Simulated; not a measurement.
Results at the PBE0-D4/def2-TZVP geometry: HOMO energy (B3LYP/def2-TZVPP) -6.48 eV; size of the dipole moment (B3LYP/def2-TZVPP) 0.31 D; HOMO–LUMO gap (PBE/def2-TZVPP) 2.76 eV.

Each molecule was computed in one conformer, which needn't be the lowest.

Problem. Which molecule gave them?
A. `[CH3][Al]([OH])[AlH2]`
B. `OB(F)[SiH2]Br`
C. `C[CH]1N=[CH][Zn]1`
D. `[F][GeH]1[O]C[S]1`

Solution. A. The others give `OB(F)[SiH2]Br`: -8.19, 0.94, 5.23; `C[CH]1N=[CH][Zn]1`: -5.98, 0.39, 2.90; `[F][GeH]1[O]C[S]1`: -7.35, 1.85, 4.48.

B3LYP here is the variant with VWN-RPA as its local correlation; programs differ in this.

Wall times of runs on species here: PBE0-D4/def2-TZVP vibrational analysis (3 runs), 2.6 to 3.2 min each. They ran on 2 to 4 threads of Arm Neoverse V1 (where recorded). Some shared hosts; development build.
